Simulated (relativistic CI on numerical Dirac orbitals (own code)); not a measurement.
**Electric-dipole transitions in No⁵¹⁺**

Computed by Dirac-Coulomb-Breit CI, orbitals from a KLI potential per configuration, QED by a radiative potential, unscaled Slater integrals (own radial code, finite nucleus).

Configuration list (outside the closed core [Ar] 3d10): 4s2 4p6 4d10 4f5, 4s2 4p6 4d9 4f6, 4s2 4p6 4d10 4f4 5s, 4s2 4p5 4d10 4f6, 4s2 4p6 4d10 4f4 5p, 4s2 4p6 4d10 4f3 5s2, 4s 4p6 4d10 4f6, 4s2 4p6 4d10 4f3 5s 5p, 4s2 4p6 4d10 4f4 5d, 4s2 4p6 4d10 4f3 5p2, 4s2 4p6 4d10 4f3 5s 5d, 4p6 4d10 4f7, 4s2 4p5 4d10 4f4 5s2. Levels of other configurations are missing.

```csv
λ vac (nm),Lower,Upper,A (s⁻¹),E lower (eV),E upper (eV)
2.8597,4s2 4p6 4d10 4f5 4G°_5/2 [1],4s2 4p6 4d9 4f6 6F_5/2 [398],6.62e+11,0.000,433.564
2.8686,4s2 4p6 4d10 4f5 4G°_5/2 [1],4s2 4p6 4d9 4f6 2F_5/2 [388],3.06e+11,0.000,432.212
2.8704,4s2 4p6 4d10 4f5 4G°_5/2 [1],4s2 4p6 4d9 4f6 4F_5/2 [384],3.38e+11,0.000,431.940
2.8782,4s2 4p6 4d10 4f5 4G°_5/2 [1],4s2 4p6 4d9 4f6 4G_7/2 [374],4.57e+11,0.000,430.766
2.8845,4s2 4p6 4d10 4f5 4G°_5/2 [1],4s2 4p6 4d9 4f6 4F_7/2 [367],1.30e+12,0.000,429.830
2.8862,4s2 4p6 4d10 4f5 4G°_5/2 [1],4s2 4p6 4d9 4f6 4H_7/2 [364],2.32e+12,0.000,429.583
2.8974,4s2 4p6 4d10 4f5 4G°_5/2 [1],4s2 4p6 4d9 4f6 4G_7/2 [352],2.93e+11,0.000,427.914
2.8998,4s2 4p6 4d10 4f5 4G°_5/2 [1],4s2 4p6 4d9 4f6 4H_7/2 [349],5.94e+11,0.000,427.556
2.9161,4s2 4p6 4d10 4f5 4G°_5/2 [1],4s2 4p6 4d9 4f6 4H_7/2 [339],9.34e+10,0.000,425.177
3.0045,4s2 4p6 4d10 4f5 4G°_5/2 [1],4s2 4p6 4d9 4f6 4F_3/2 [264],1.34e+12,0.000,412.660
3.0113,4s2 4p6 4d10 4f5 6H°_7/2 [2],4s2 4p6 4d9 4f6 2F_5/2 [388],2.12e+11,20.489,432.212
3.0133,4s2 4p6 4d10 4f5 6H°_7/2 [2],4s2 4p6 4d9 4f6 4F_5/2 [384],1.23e+11,20.489,431.940
3.0180,4s2 4p6 4d10 4f5 6H°_7/2 [2],4s2 4p6 4d9 4f6 4I_9/2 [379],1.16e+11,20.489,431.307
3.0257,4s2 4p6 4d10 4f5 6H°_7/2 [2],4s2 4p6 4d9 4f6 4H_9/2 [371],4.27e+11,20.489,430.255
3.0260,4s2 4p6 4d10 4f5 6H°_5/2 [3],4s2 4p6 4d9 4f6 4D_3/2 [383],2.50e+11,22.131,431.862
3.0381,4s2 4p6 4d10 4f5 6H°_7/2 [2],4s2 4p6 4d9 4f6 4F_5/2 [358],2.41e+11,20.489,428.580
3.0506,4s2 4p6 4d10 4f5 6H°_9/2 [7],4s2 4p6 4d9 4f6 4I_11/2 [397],1.85e+11,27.058,433.478
3.0688,4s2 4p6 4d10 4f5 6H°_9/2 [7],4s2 4p6 4d9 4f6 4G_11/2 [376],1.27e+11,27.058,431.076
3.0867,4s2 4p6 4d10 4f5 2L°_15/2 [6],4s2 4p6 4d9 4f6 6I_17/2 [350],8.95e+10,26.124,427.798
3.1241,4s2 4p6 4d10 4f5 2L°_15/2 [6],4s2 4p6 4d9 4f6 4K_17/2 [323],7.21e+10,26.124,422.990
```

Terms are leading LS components. Brackets give the number of a level in order of energy, since labels repeat. The list gives strong lines, with weight on those to low levels, without lines whose two gauges differ by over a factor of 2.5, among the lowest 400 of 9793 levels, so that lines to higher ones, which can be the strongest, are missing. Levels whose partners in the same complex of configurations lie outside the list can be far off, and so can their lines. Rates are taken at the computed energies, electric ones in the length gauge.

At this charge energies of transitions that change n are usually good to better than 1 %, and those within a shell (Δn = 0) to a few per cent.

LS names give the leading component of a level, which can be under half, so a name can repeat, a term be missing and a line seem to break the LS rules.

The run behind this took 14 s of wall time on one thread (processor not recorded).
